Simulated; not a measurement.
Results of a calculation; reference values are marked as such.
Task: Isoelectronic series with 61 electrons, all held in the configuration [Xe] 4f5 6s2, which need not be the ground one along the series. Level of theory: scalar-relativistic Kohn-Sham, BLYP, spin-polarised, spherical densities, finite nucleus; open shells are filled with parallel spins first (spin-orbit coupling, left out, can overturn this in heavy ions); Fermi nuclear charge, rms radius of each element as measured or else 0.836 A^(1/3) + 0.57 fm (a radial shooting solver on a logarithmic mesh with Libxc functionals). Total energies (hartree) and orbital eigenvalues (eV):

ion,E (hartree),4f up,6s down,6s up,5p down
Pm,-10020.9013,-2.8752,-3.2839,-3.4719,-21.3346
Dy5+,-12148.3438,-106.4470,-48.8011,-49.1897,-99.2289
Lu10+,-14519.8839,-267.1036,-121.4045,-121.9714,-213.9126
Os15+,-17144.6650,-475.6439,-217.8702,-218.6013,-360.6600
Tl20+,-20034.3392,-729.4080,-337.6347,-338.5265,-538.4609
Rn25+,-23202.8747,-1027.153,-480.8882,-481.9421,-747.1064
Pa30+,-26668.4742,-1368.178,-648.2616,-649.4814,-986.7348
Cm35+,-30451.5713,-1752.050,-840.7022,-842.0939,-1257.693
Md40+,-34578.9900,-2178.471,-1059.524,-1061.095,-1560.467
Rg50+,-44006.1220,-3158.133,-1583.577,-1585.535,-2263.964
Lv55+,-49400.8131,-3711.039,-1893.782,-1895.948,-2666.182

Estimate the row of Sg45+.

Result: E (hartree) -39083.4354; 4f up -2647.224; 6s down -1306.425; 6s up -1308.184; 5p down -1895.657.

Cost: 12 timed runs behind this took 0.25 to 2.9 s of wall time each (median 0.26 s), on one thread of Arm Neoverse V2. The hosts were shared with other jobs, which can slow a run.
